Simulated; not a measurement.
Someone proposes this structure and relaxes it. C3H9SiTe (intended: SMILES C[Si](C)(C)[Te]), every atom displaced at random, sigma 0.10 A.

```xyz
14

C     -0.3865     1.6705    -0.4457
Si     0.1501     0.2164     0.5381
C      1.4979    -0.7813    -0.6843
C     -1.5460    -0.8577     0.5610
Te     1.0522     0.5968     2.8069
H     -0.6404     1.3977    -1.5339
H     -1.0823     2.2916     0.1238
H      0.5151     2.3979    -0.4717
H      2.2553    -0.3302    -0.5109
H      1.6407    -1.6704    -0.3369
H      1.4976    -0.8331    -1.5127
H     -1.7731    -1.4866    -0.6663
H     -1.1891    -2.1419     1.0488
H     -1.9915    -0.4697     1.0837
```
Charge 0, spin multiplicity 2.

Problem. What does the optimisation end at, by PBE0/def2-TZVP with def2 ECPs, unrestricted?

Solution. After 10 energy evaluations the energy has fallen by 932.3 kJ/mol and the intended bonds are there. Against the start: Newly counted as bonds: C4–H12 (1.40 → 1.09 Å), C4–H13 (1.42 → 1.09 Å). The end point (Cs): minimum.

Final geometry:
```xyz
14

C     -0.3013     1.7056    -0.4428
Si     0.1409     0.0818     0.3789
C      1.5044    -0.7724    -0.5793
C     -1.3678    -1.0252     0.5117
Te     0.8879     0.4958     2.7456
H     -0.6388     1.5303    -1.4695
H     -1.0998     2.2144     0.1010
H      0.5598     2.3767    -0.4816
H      2.4054    -0.1560    -0.6202
H      1.7695    -1.7254    -0.1173
H      1.1805    -0.9642    -1.6075
H     -1.7437    -1.2470    -0.4925
H     -1.1273    -1.9720     0.9994
H     -2.1698    -0.5424     1.0738
```

At the end point <S²> = 0.75. Spin–orbit coupling is left out, which matters for heavy atoms. Bonds are judged by distance (1.2 times the sum of covalent radii, 1.32 for bridging hydrogen, 1.5 where pieces are held stiffly; atoms across a flat four-ring of two O, N, S or halogen bridges, and doubly bridged s-block atoms, are not joined).
